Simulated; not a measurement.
NbS(OMe)3 (C₃H₉NbO₃S). Charge 0, multiplicity 1. Geometry PBE-D4/def2-SVP.

```xyz
17

Nb   -0.058   -0.050   -0.067
S    -1.294   -1.126   -1.504
O    -1.127    1.285    0.735
C    -2.379    1.912    0.834
H    -3.107    1.461    0.123
H    -2.283    2.996    0.606
H    -2.780    1.808    1.866
O     1.391    0.717   -1.005
C     2.046    0.919   -2.230
H     1.516    0.395   -3.056
H     3.088    0.533   -2.175
H     2.090    2.004   -2.467
O     0.552   -1.291    1.221
C     0.578   -2.617    1.681
H    -0.041   -3.276    1.033
H     0.185   -2.669    2.721
H     1.622   -3.001    1.685
```

In the def2 sets Nb takes a core potential; there is no spin–orbit coupling.

(1) Estimate the orbital energies around the gap (eV) with PBE-D4/def2-SVP, PBE-D4/def2-TZVPD, r2SCAN-D4/def2-TZVP, PBE0-D4/def2-SVP, PBE0-D4/def2-TZVP.

## Answers

(1) 
```
orbital  PBE-D4/def2-SVP  PBE-D4/def2-TZVPD  r2SCAN-D4/def2-TZVP  PBE0-D4/def2-SVP  PBE0-D4/def2-TZVP
 HOMO−9           -10.85             -10.94               -11.36            -12.59             -12.62
 HOMO−8            -7.91              -8.03                -8.33             -9.51              -9.56
 HOMO−7            -7.91              -8.03                -8.33             -9.51              -9.56
 HOMO−6            -7.78              -7.90                -8.22             -9.37              -9.41
 HOMO−5            -6.77              -6.91                -7.21             -8.33              -8.40
 HOMO−4            -6.77              -6.91                -7.21             -8.33              -8.40
 HOMO−3            -6.62              -6.77                -7.07             -8.18              -8.24
 HOMO−2            -6.59              -6.71                -6.99             -7.99              -8.02
 HOMO−1            -6.05              -6.17                -6.40             -7.25              -7.30
   HOMO            -6.05              -6.17                -6.40             -7.25              -7.30
   LUMO            -1.90              -2.14                -2.02             -1.21              -1.36
 LUMO+1            -1.90              -2.14                -2.02             -1.21              -1.36
 LUMO+2            -0.75              -1.00                -0.79             -0.09              -0.24
 LUMO+3            -0.75              -1.00                -0.78              0.04              -0.10
 LUMO+4            -0.75              -0.99                -0.78              0.04              -0.10
 LUMO+5            -0.24              -0.61                 0.10              0.44               0.25
```

Wall-clock times with 17 atoms in the input: PBE-D4/def2-SVP single point, 3.9 s on 2 threads; PBE-D4/def2-TZVPD single point, 4.8 s on one NVIDIA H100 GPU, with 2 threads; r2SCAN-D4/def2-TZVP single point, 5.5 s on one NVIDIA H100 GPU, with 2 threads; PBE0-D4/def2-SVP single point, 6 s on 2 threads; PBE0-D4/def2-TZVP single point, 7 s on one NVIDIA H100 GPU, with 2 threads. They ran on 2 threads of AMD EPYC 7R13, plus one NVIDIA H100 GPU for 3 of the runs. Launch command of the longest: `dft run in.yaml --threads 2 --pin off --events-out ev --progress --plain --max-ram 32768MiB --backend cuda --devices 0, --max-vram 18GiB`. The times give a sense of scale, and aren't a controlled comparison. The hosts and some GPUs were shared with other jobs. The program was a development build.
